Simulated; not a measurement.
Z-matrix (Å, degrees):
```
C
C 1 1.540
C 1 1.497 2 104.6
H 1 1.094 2 111.7 3 -119.6
H 1 1.093 2 111.7 3 121.1
C 2 1.521 1 106.1 3 11.0
H 2 1.090 1 110.9 3 -106.0
H 2 1.089 1 113.4 3 132.0
C 3 1.322 1 110.9 2 -6.8
H 3 1.082 1 124.2 2 174.7
F 6 1.365 2 112.4 1 108.6
F 6 1.360 2 112.7 1 -132.5
F 9 1.323 3 127.6 1 -178.5
```

Total charge 0; spin multiplicity 1.

List the PBE/def2-TZVPP orbital energies in eV. (Estimate.)

Computed: Occupied: -660.85, -660.26, -660.21, -273.34, -271.33, -269.68, -269.52, -269.51, -31.53, -31.13, -29.78, -21.80, -18.39, -17.96, -15.40, -14.78, -14.14, -13.67, -12.09, -11.99, -11.66, -11.43, -10.91, -10.00, -9.94, -9.38, -9.34, -9.16, -8.87, -7.71, -6.52. Lowest empty: -1.18, 0.33, 0.96, 1.09, 1.48, 1.84, 2.65, 2.89.
